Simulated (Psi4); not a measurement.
Input for Psi4:
```
memory 2 GB

molecule mol {
0 1
  F    -1.255211   -0.590163   -1.107334
  C    -0.817884    0.019610   -0.022939
  F    -1.315279   -0.587090    1.037016
  F    -1.240675    1.268630   -0.036572
  Br    1.120223   -0.026859    0.031418
}

set basis def2-tzvp
set reference rks

energy('tpss')
print_variables()
```

### Question
What does this run give for the nuclear repulsion energy, total energy, number of basis functions, dipole moment?

### Answer

```
Quantity                          Result
-------------------------  -------------
nuclear repulsion energy     367.8863 Eh
total energy               -2911.8709 Eh
number of basis functions            172
dipole moment                     0.19 D
```
